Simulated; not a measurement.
Program: an electronic-structure code.

input.yaml

```yaml
crystal:
  lattice:
    - [6.6, 0.0, 0.0]
    - [0.0, 6.6, 0.0]
    - [0.0, 0.0, 6.6]
  atoms:
    - { symbol: Nb, position: [-0.00034813, 0.00153238, 0.00024155] }
    - { symbol: Nb, position: [0.49981328, 0.00152743, 0.00024368] }
    - { symbol: Nb, position: [-0.00044914, 0.50219054, 0.00024476] }
    - { symbol: Nb, position: [0.00617503, -0.00587698, 0.50024223] }
    - { symbol: Nb, position: [0.24973387, 0.24802098, 0.25033802] }
    - { symbol: Nb, position: [0.499933, 0.50218568, 0.00024605] }
    - { symbol: Nb, position: [0.49325341, -0.00589551, 0.50024113] }
    - { symbol: Nb, position: [0.74973473, 0.25544037, 0.24378275] }
    - { symbol: Nb, position: [0.00071134, 0.49973317, 0.50024688] }
    - { symbol: Nb, position: [0.24972818, 0.74737918, 0.25046112] }
    - { symbol: Nb, position: [0.24973263, 0.24802339, 0.75014698] }
    - { symbol: Nb, position: [0.49875826, 0.49972969, 0.50024697] }
    - { symbol: Nb, position: [0.74973384, 0.74981206, 0.24924737] }
    - { symbol: Nb, position: [0.74973513, 0.25545439, 0.7567344] }
    - { symbol: Nb, position: [0.24972698, 0.74738532, 0.7500123] }
    - { symbol: Nb, position: [0.74973323, 0.7498152, 0.7512403] }
    - { symbol: H, position: [0.74967627, 0.12473981, 0.50027451] }
basis:
  ecutwfc: 420.0
kpoints:
  mp_grid: { grid: [3, 3, 3] }
hamiltonian:
  xc: pbesol
scf:
  occupations: { method: gaussian, width: 0.1 }
  lower_state_search: "off"
  max_iter: 68
neb:
  images: 2
  f_tol: 0.05
  max_iterations: 8
  order_check: false
  climbing: false
  final_atoms:
    - { symbol: Nb, position: [0.00081453, 1.971e-05, 0.00039111] }
    - { symbol: Nb, position: [0.49886208, 1.968e-05, 0.00039221] }
    - { symbol: Nb, position: [-0.00036348, 0.50001881, -0.00205369] }
    - { symbol: Nb, position: [0.00633873, 1.881e-05, 0.50597787] }
    - { symbol: Nb, position: [0.24983758, 0.24994102, 0.25208442] }
    - { symbol: Nb, position: [0.50004728, 0.50001882, -0.00204923] }
    - { symbol: Nb, position: [0.49331475, 1.842e-05, 0.50599015] }
    - { symbol: Nb, position: [0.749839, 0.25650316, 0.24471066] }
    - { symbol: Nb, position: [-0.00024037, 0.50001849, 0.4985886] }
    - { symbol: Nb, position: [0.24983749, 0.75009629, 0.25208438] }
    - { symbol: Nb, position: [0.24983505, 0.24982097, 0.75273598] }
    - { symbol: Nb, position: [0.49991588, 0.50001845, 0.49859037] }
    - { symbol: Nb, position: [0.74983864, 0.74353683, 0.24471179] }
    - { symbol: Nb, position: [0.74983679, 0.25099984, 0.75029512] }
    - { symbol: Nb, position: [0.24983511, 0.75021574, 0.75273672] }
    - { symbol: Nb, position: [0.74983677, 0.74903874, 0.75029472] }
```

Run as:

```bash
$ dft run input.yaml --threads 4 --pin off --max-ram 10240MiB --backend cpu --events-out ev --progress --plain --runs-dir out
```

What does the program answer?

The input was rejected before any iteration.

```
Error: invalid value for `neb.final_atoms`: lists 16 atoms but crystal.atoms has 17 — the final endpoint must contain the same atoms in the same order
```

Time and hardware: the PBEsol path search behind this (17 atoms in its input) lasted 0.02 s of wall time on 4 threads of Arm Neoverse V1. The host was shared, so the time is rough. The program was a development build.
